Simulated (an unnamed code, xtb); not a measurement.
One start, two levels: C2H6OSi2 (intended: SMILES C1=C[SiH2][SiH2]O1), unrefined distance-geometry conformer 4.

```xyz
11

C     -0.7620     0.7552     1.0789
C     -1.0472    -0.4807     0.7648
Si     0.2466    -1.2152    -0.3327
Si     0.8682     0.8818    -0.9397
O     -0.4491     1.5394    -0.0004
H     -0.7831     1.0999     2.1335
H     -1.9313    -1.0549     1.0868
H      1.3005    -1.8667     0.4205
H     -0.2844    -1.9598    -1.4427
H      2.1590     1.2211    -0.4056
H      0.6829     1.0800    -2.3633
```
Charge 0, spin multiplicity 1.

With GFN2-xTB in xtb the first stationary point (minimum) lies 43.3 kcal/mol below the start; the intended bonds are there; point group Cs.

**Question.** What does PBE0/def2-TZVP, restricted as run in the unnamed code give from the same start?

**Answer.** The same connectivity: the first stationary point (minimum) lies 45.0 kcal/mol below the start; the intended bonds are there; point group Cs.
Bond lengths (Å): C1–C2 1.341, C1–O5 1.352, C1–H6 1.088, C2–Si3 1.857, C2–H7 1.084, Si3–Si4 2.336, Si3–H8 1.488, Si3–H9 1.488, Si4–O5 1.695, Si4–H10 1.485, Si4–H11 1.485; angles (°): C2–C1–O5 125.1, C2–C1–H6 123.3, O5–C1–H6 111.6, C1–C2–Si3 115.9, C1–C2–H7 117.7, Si3–C2–H7 126.4, C2–Si3–Si4 87.7, C2–Si3–H8 114.3, C2–Si3–H9 114.3, Si4–Si3–H8 115.8, Si4–Si3–H9 115.8, H8–Si3–H9 108.1, Si3–Si4–O5 94.2, Si3–Si4–H10 118.2 (the first ones only).  Bonds are judged by distance (1.2 times the sum of covalent radii, 1.32 for bridging hydrogen, 1.5 where pieces are held stiffly; atoms across a flat four-ring of two O, N, S or halogen bridges, and doubly bridged s-block atoms, are not joined).
